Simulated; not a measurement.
All-electron atom: the einsteinium ion Es4+ in [Rn] 5f9.

All-electron calculation, scalar-relativistic Kohn-Sham, BLYP, spin-polarised, spherical densities, finite nucleus; open shells are filled with parallel spins first (spin-orbit coupling, left out, can overturn this in heavy ions); Fermi nuclear charge, rms radius 5.85 fm (estimated from 0.836 A^(1/3) + 0.57 fm). Program: a radial shooting solver on a logarithmic mesh with Libxc functionals.

Energy parts (eV):
part                       energy
total                  -919549.63
kinetic                1117487.33
electron-nucleus      -2356537.20
Hartree                 334189.63
exchange-correlation    -14689.39

Orbitals (lengths in bohr, moments of r in powers of bohr):
| orbital | occ. | eigenvalue (eV) | <r^4> |
|---|---|---|---|
| 1s up | 1 | -139045.7 | 1.312e-07 |
| 1s down | 1 | -139045.7 | 1.312e-07 |
| 2s up | 1 | -26798.45 | 0.00001728 |
| 2s down | 1 | -26798.43 | 0.00001728 |
| 2p up | 3 | -21653.61 | 0.00001707 |
| 2p down | 3 | -21653.58 | 0.00001707 |
| 3s up | 1 | -6957.686 | 0.0006077 |
| 3s down | 1 | -6956.940 | 0.0006076 |
| 3p up | 3 | -5553.244 | 0.0007702 |
| 3p down | 3 | -5552.451 | 0.0007701 |
| 3d up | 5 | -4468.025 | 0.0006014 |
| 3d down | 5 | -4467.397 | 0.0006013 |
| 4s up | 1 | -1880.713 | 0.01183 |
| 4s down | 1 | -1880.236 | 0.01183 |
| 4p up | 3 | -1423.212 | 0.01710 |
| 4p down | 3 | -1422.816 | 0.01709 |
| 4d up | 5 | -1009.995 | 0.02105 |
| 4d down | 5 | -1009.551 | 0.02102 |
| 4f up | 7 | -589.5458 | 0.02165 |
| 4f down | 7 | -588.8350 | 0.02158 |
| 5s up | 1 | -467.7895 | 0.1942 |
| 5s down | 1 | -465.5338 | 0.1929 |
| 5p up | 3 | -321.5284 | 0.3273 |
| 5p down | 3 | -318.6704 | 0.3253 |
| 5d up | 5 | -180.5770 | 0.6227 |
| 5d down | 5 | -177.3079 | 0.6221 |
| 5f up | 7 | -51.3698 | 3.156 |
| 5f down | 2 | -48.2441 | 3.476 |
| 6s up | 1 | -103.4759 | 4.193 |
| 6s down | 1 | -100.7991 | 4.333 |
| 6p up | 3 | -67.1809 | 9.767 |
| 6p down | 3 | -65.2961 | 10.29 |

The highest occupied level is 5f down at -48.244 eV. The spin density at the nucleus is -19.01 e/bohr^3 (1s 0.04, 2s -3.62, 3s -25.38, 4s 23.91, 5s -85.43, 6s 71.47). Spin moment in Bohr magnetons: 5. For comparison, the ionisation energy in NIST's Atomic Spectra Database is 54 eV (theoretical). In exact Kohn-Sham theory the highest level is minus the ionisation energy, but local and semilocal functionals leave it too shallow, through self-interaction and a potential that decays too fast; potentials with the right tail come closer. The density falls to 0.001 e/bohr^3 at r = 3.20 bohr. The electron density at the nucleus is 1.256e+07 e/bohr^3 (large components only).

Time and hardware: the calculation behind this took 0.37 s of wall time on one thread (processor not recorded).
